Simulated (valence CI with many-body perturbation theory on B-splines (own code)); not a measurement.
## Which ion has this spectrum?

A relativistic CI+MBPT calculation for an atom or ion with 6 electrons gives these levels (eV):

| J | Parity | E | g |
| --- | --- | --- | --- |
| 0 | even | 0 |  |
| 1 | even | 7095 | 1.44 |
| 2 | even | 7108 | 1.09 |
| 2 | odd | 7624 | 1.43 |
| 1 | odd | 7768 | 1.10 |
| 2 | even | 14285 | 1.26 |
| 0 | even | 14390 |  |
| 2 | odd | 14690 | 1.51 |
| 3 | odd | 14733 | 1.25 |
| 0 | odd | 14861 |  |
| 1 | odd | 14896 | 1.28 |
| 2 | odd | 14896 | 1.00 |
| 1 | odd | 14904 | 1.23 |
| 2 | even | 15456 | 1.26 |

The energies are calculated, and their last digits are not significant.

Problem. Which is it?
A. Db99+
B. Lr97+
C. Rf98+
D. Md95+

Solution. B. Lr97+, ground level (2s^2 2p1/2^2) J=0.

Run time: the run behind this took 2.9 min (wall time) on one thread of Arm Neoverse V1. The host was shared with other jobs.
